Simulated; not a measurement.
Reaction (isomerisation): `[GeH3][N]1C=C1` → `[GeH3][CH]1C=N1`

Isolated molecules relaxed with PBE0-D4/def2-TZVP; ΔE leaves out vibrations. CCSD(T)/CBS adds triple-zeta CCSD(T) − MP2 to the extrapolated MP2 energy (def2 sets, frozen cores). Functionals use def2-TZVPP. For Ge outer-core shells are correlated without core-valence functions, which leaves a few kJ/mol of doubt a bond. Scalar relativity is left out up to krypton.

`[GeH3][N]1C=C1`:

Cartesian coordinates in Å:
```
Ge -0.312 -0.655 1.163
N 0.811 0.342 0.030
C 0.603 0.161 -1.448
C 0.130 1.237 -0.968
H 0.412 -1.970 1.498
H -1.672 -0.951 0.484
H -0.527 0.165 2.447
H 0.881 -0.537 -2.215
H -0.325 2.209 -0.992
```

`[GeH3][CH]1C=N1`:

```xyz
9

Ge    0.324   -1.141   -0.579
C    -0.216    0.698   -0.210
C    -0.446    1.208    1.126
N     0.675    1.562    0.719
H     1.455   -1.167   -1.621
H     0.809   -1.783    0.731
H    -0.873   -1.936   -1.131
H    -0.657    1.249   -1.040
H    -1.070    1.312    2.005
```

Q: Is it downhill or uphill in electronic energy at CCSD(T)/CBS, and by how much? (An estimate is asked.)

A: Computed: Downhill: ΔE = -31.7 kcal/mol.

Q: What do these levels give: r2SCAN-D4, B97M-V, PBE0, CCSD/def2-SVP, SCS-MP2/def2-TZVPP, CCSD(T)/def2-TZVPP? (An estimate is asked.)

A: The calculation gave: r2SCAN-D4 -32.5, B97M-V -32.3, PBE0 -32.8, CCSD/def2-SVP -36.8, SCS-MP2/def2-TZVPP -33.4, CCSD(T)/def2-TZVPP -33.0 kcal/mol.

Largest T1 diagnostic among the species: 0.013.

Leaving LDA and LC-ωPBE aside and taking each functional with its dispersion term where it has one, the values, not all of them listed here, spread over 3.4 kcal/mol, from PBE-QIDH to BLYP-D4. LDA lies +1.1 kcal/mol from PBE without D4. From PBE to PBE0 (25 % exact exchange), in def2-TZVPP and without D4, ΔE moves by −1.3 kcal/mol.

Wall-clock times of runs on species here (9 atoms): BLYP-D4/def2-TZVPP single point (2 runs), 2.3 to 2.8 s each; PBE0-D4/def2-TZVPP single point (2 runs), 3.1 to 3.9 s each; r2SCAN-D4/def2-TZVPP single point (2 runs), 5.5 to 7 s each; B97M-V/def2-TZVPP single point (2 runs), 9.5 to 14 s each; PBE0-D4/def2-TZVP relaxation (2 runs), 22 to 54 s each; PBE0-D4/def2-TZVP vibrational analysis (2 runs), 2.4 to 3 min each. They ran on 2 threads of Arm Neoverse V1 or Arm Neoverse V2. The hosts were shared with other jobs. The program was a development build.
